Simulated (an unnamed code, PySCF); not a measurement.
This PySCF input computes a CAM-B3LYP/def2-TZVPD energy:

```python
from pyscf import gto, scf, dft

mol = gto.M(
    atom='''
    C    -1.39021031   -0.64841379    1.00566775
    C    -0.61698583    0.42726344    0.26481970
    F    -1.25630931    0.71903126   -0.93264633
    C     0.82179664   -0.00549832    0.03098808
    O     1.61717138   -0.09439175    0.92946768
    O     1.09687490   -0.30006465   -1.24752609
    H    -1.44270428   -1.55691893    0.40484790
    H    -0.89788714   -0.87332865    1.95108082
    H    -2.40214268   -0.29721984    1.20389170
    H    -0.57715098    1.34961727    0.84881318
    H     2.02669552   -0.57788799   -1.27920265
    ''',
    basis='def2-tzvpd',
    charge=0,
    spin=0,
    verbose=4,
)

mf = dft.RKS(mol, xc='camb3lyp').density_fit(auxbasis='def2-universal-jkfit')
mf.grids.level = 3
mf.conv_tol = 1e-9
mf.max_cycle = 100
mf.max_memory = 1500
mf.kernel()
if not mf.converged:
    mf = mf.newton()
    mf.kernel(mf.make_rdm1())
mf.analyze()
```

Q: Write an input for the same energy in the unnamed code and say what it gives.

A: 
Unnamed-code input:
```yaml
crystal:
  periodic: [false, false, false]
  atoms:
    - {symbol: C, position_ang: [-1.39021031, -0.64841379, 1.00566775]}
    - {symbol: C, position_ang: [-0.61698583, 0.42726344, 0.26481970]}
    - {symbol: F, position_ang: [-1.25630931, 0.71903126, -0.93264633]}
    - {symbol: C, position_ang: [0.82179664, -0.00549832, 0.03098808]}
    - {symbol: O, position_ang: [1.61717138, -0.09439175, 0.92946768]}
    - {symbol: O, position_ang: [1.09687490, -0.30006465, -1.24752609]}
    - {symbol: H, position_ang: [-1.44270428, -1.55691893, 0.40484790]}
    - {symbol: H, position_ang: [-0.89788714, -0.87332865, 1.95108082]}
    - {symbol: H, position_ang: [-2.40214268, -0.29721984, 1.20389170]}
    - {symbol: H, position_ang: [-0.57715098, 1.34961727, 0.84881318]}
    - {symbol: H, position_ang: [2.02669552, -0.57788799, -1.27920265]}
basis:
  gaussian:
    orbitals: def2-TZVPD
hamiltonian:
  xc: {name: CAM-B3LYP}
output: {forces: true}
```
It gives -367.65982 Eh, and PySCF -367.65992 Eh, a difference of 0.10 mEh, from the treatment of integrals and grids.
